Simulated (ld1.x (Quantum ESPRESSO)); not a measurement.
## Before and after: TM potential for neptunium (Np)

Np, norm-conserving Troullier–Martins (Kleinman–Bylander form), made with ld1.x (Quantum ESPRESSO) 7.5 (LDA (PZ), scalar-relativistic). Core [Xe] 4f14 5d10 6s2, reference 5f3.5 6p6 6d1.5 7s2 7p0. Waves: 6p (bound): rc 2.05 bohr; 6d (bound): rc 4.15 bohr; 5f (bound): rc 1.00 bohr; 7s (bound): rc 3.20 bohr. Local part: the s channel. Core correction: Bessel-smoothed model core inside 0.75 bohr.

Change: core correction none.

Cutoffs: the cutoffs (Ry, on a coarse ladder) from which the occupation-weighted sum of valence levels, in a spherical-Bessel basis at the reference potential, stays within 10 and 1 mRy of its value at 400 Ry; they do not see the model core or the augmentation charge, which bear on the density cutoff. Errors are all-electron minus pseudo energies relative to the spin-unpolarised reference configuration.

Problem. How do hardness, ghosts and transferability respond?

Solution. The potential gets neither clearly harder nor softer (180 Ry and 230 Ry → 180 Ry and 230 Ry); of the 7 tests that both files solve, the error grows in 2 and shrinks in 2 by more than 15 % and 0.3 meV (median size 160.0 → 419.4 meV); neither file shows a bound ghost.

| quantity | base | changed |
| --- | --- | --- |
| cutoff, loose | 180 Ry | 180 Ry |
| cutoff, tight | 230 Ry | 230 Ry |
| bound ghosts | none | none |
| tests with a reliable result | 8 of 9 | 8 of 9 |
| error for 5f4 6p6 6d1 7s2 7p0, meV [ΔE -1.31 eV] | -132 | -108 |
| error for 5f4 6p6 6d1 7s1 7p0, meV [ΔE 5.74 eV] | -178 | -150 |
| error for 5f4 6p6 6d1 7s0 7p2, meV [ΔE 5.69 eV] | -900 | -864 |
| error for 5f4 6p6 6d1 7s1 7p1, meV [ΔE 2.06 eV] | -448 | -419 |
| error for 5f4 6p6 6d1.5 7s1.5 7p0, meV [ΔE -0.26 eV] | -160 | -138 |
| error for 5f3.5 6p6 6d1.5 7s2 7p0 (spin-polarised), meV [ΔE -2.08 eV] | +27 | +2668 |
| error for 5f4 6p6 6d1 7s2 7p0 (spin-polarised), meV [ΔE -3.57 eV] | -113 | +3003 |
| s: phases at 4.48 bohr within 0.05 rad from the reference energy up to (Ry; the scan ends near 5) | 0.8 | 0.8 |
| p: phases at 4.48 bohr within 0.05 rad from the reference energy up to (Ry; the scan ends near 5) | n/a | n/a |
| d: phases at 4.48 bohr within 0.05 rad from the reference energy up to (Ry; the scan ends near 5) | 0.6 | 0.6 |
| f: phases at 4.48 bohr within 0.05 rad from the reference energy up to (Ry; the scan ends near 5) | 0.3 | 0.3 |

Cost: two timed runs behind this took 3.1 s of wall time each, on one thread (processor not recorded).
